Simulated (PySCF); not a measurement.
Match the calculated data to a structure.

All candidates are CH12OSi4.

| technique | computed result |
| --- | --- |
| 1H NMR | chemical shifts (computed TMS as zero) by class: 5.82 (1 H), 3.60 (3 H), 3.58 (3 H), 3.48 (3 H), 3.44 (1 H), 3.25 (1 H) ppm [GIAO PBE0/pcSseg-1] |
| Dipole | 1.15 D [wB97X-D/def2-SVPD] |
| Rotational structure | rotational constants A, B, C: 2.165, 0.746, 0.589 GHz [GFN2-xTB] |
| 13C NMR | chemical shifts (computed TMS as zero) by class: 55.5 (1 C) ppm [GIAO PBE0/pcSseg-1] |
| UV, first state | lowest singlet excitation: 5.51 eV (225 nm, f = 0.093) [TDDFT wB97X-D/def2-SVPD] |
| NMR, other nuclei | isotropic shieldings of nuclei other than C and H, by class: 351 (1 O), 354 (1 Si), 464 (1 Si), 473 (1 Si), 478 (1 Si) ppm [GIAO PBE0/pcSseg-1] |
| Polarisability | 135.4 au [wB97X-D/def2-SVPD] |
| Triplet | lowest triplet excitation (Tamm–Dancoff): 4.91 eV [TDA wB97X-D/def2-SVPD] |

The electronic properties come from PySCF, for the isolated species, density fitting. Levels stand in brackets. Geometry: GFN2-xTB, one conformer, isolated molecule. GFN2-xTB frequencies show an imaginary mode (49i cm⁻¹), so this geometry is no minimum at that level. Each NMR value is the plain mean over a class of atoms that symmetry, rotation or inversion makes alike.

**Question.** Which candidate is it?
A. `CO[Si@@H]([SiH3])[SiH2][SiH3]`
B. `O[SiH2]C[SiH2][SiH2][SiH3]`
C. `[SiH3]C[SiH2][SiH2]O[SiH3]`
D. `[SiH3]OC([SiH3])([SiH3])[SiH3]`

**Answer.** A. It is `CO[Si@@H]([SiH3])[SiH2][SiH3]`. Numbering: `[CH3:1][O:2][Si@@H:3]([SiH3:4])[SiH2:5][SiH3:6]`. Its formula, CH12OSi4, gives 0 degrees of unsaturation, so no ring and no π bond. The one carbon: methoxy carbon [C1] (55.5 ppm). Hydrogen classes from least to most shielded: 1 H on an oxygen-bound silicon, Si3 (5.82 ppm), 3 H on a methoxy carbon, C1 (3.60 ppm, a mean of values up to 0.6 ppm apart in this geometry), 3 H on an SiH3 silicon, Si6 (3.58 ppm), 3 H on an SiH3 silicon, Si4 (3.48 ppm, a mean of values up to 0.7 ppm apart in this geometry), 1 H on an SiH2 silicon, Si5 (3.44 ppm), 1 H on an SiH2 silicon, Si5 (3.25 ppm). The other shieldings belong to: 351 ppm, silyl ether oxygen [O2]; 354 ppm, oxygen-bound silicon [Si3]; 464 ppm, SiH3 silicon [Si6]; 473 ppm, SiH2 silicon [Si5]; 478 ppm, SiH3 silicon [Si4]. The optimised geometry has point group C1 and is an asymmetric top.

The others, at the same levels:
- `[SiH3]OC([SiH3])([SiH3])[SiH3]` fails: its computed 13C shifts are 50.4 (1 C) ppm, 1H shifts are 5.07 (3 H), 4.20 (9 H) ppm and rotational constant A is 1.505 GHz (against 2.165 GHz).
- `O[SiH2]C[SiH2][SiH2][SiH3]` fails: its computed 13C shifts are -3.4 (1 C) ppm, 1H shifts are 5.11 (2 H), 4.19 (2 H), 3.51 (3 H), 3.49 (2 H), 0.80 (1 H), -0.03 (2 H) ppm and lowest singlet excitation is 6.76 eV (183 nm, f = 0.005) (against 5.51 eV).
- `[SiH3]C[SiH2][SiH2]O[SiH3]` fails: its computed 13C shifts are -17.0 (1 C) ppm, 1H shifts are 5.69 (2 H), 5.05 (3 H), 4.23 (2 H), 4.06 (3 H), -0.30 (2 H) ppm and lowest singlet excitation is 6.09 eV (203 nm, f = 0.017) (against 5.51 eV).

Each candidate is one conformer, not necessarily the lowest. The conformers computed, where there is a choice (atom-mapped SMILES and torsion angles):
- `[CH3:1][O:2][Si@@H:3]([SiH3:4])[SiH2:5][SiH3:6]`: C1–O2–Si3–Si4 55°, O2–Si3–Si5–Si6 24°
- `[SiH3:1][O:2][C:3]([SiH3:4])([SiH3:5])[SiH3:6]`: Si1–O2–C3–Si4 62°
- `[OH:1][SiH2:2][CH2:3][SiH2:4][SiH2:5][SiH3:6]`: O1–Si2–C3–Si4 43°, Si2–C3–Si4–Si5 62°, C3–Si4–Si5–Si6 31°, H–O1–Si2–C3 51°
- `[SiH3:1][CH2:2][SiH2:3][SiH2:4][O:5][SiH3:6]`: Si1–C2–Si3–Si4 -70°, C2–Si3–Si4–O5 140°, Si3–Si4–O5–Si6 -25°

Timing: 8 timed runs behind this (inputs of 18 atoms) took 32 s to 1.7 min of wall time each (median 64 s), on one thread of various Arm Neoverse and Intel Xeon processors. Of these: PBE0/pcSseg-1 NMR shielding (4 runs), 32 to 68 s each; TDDFT wB97X-D/def2-SVPD (3 runs), 60 s to 1.7 min each. This isn't a like-for-like benchmark. The hosts were shared with other jobs, which can slow a run.
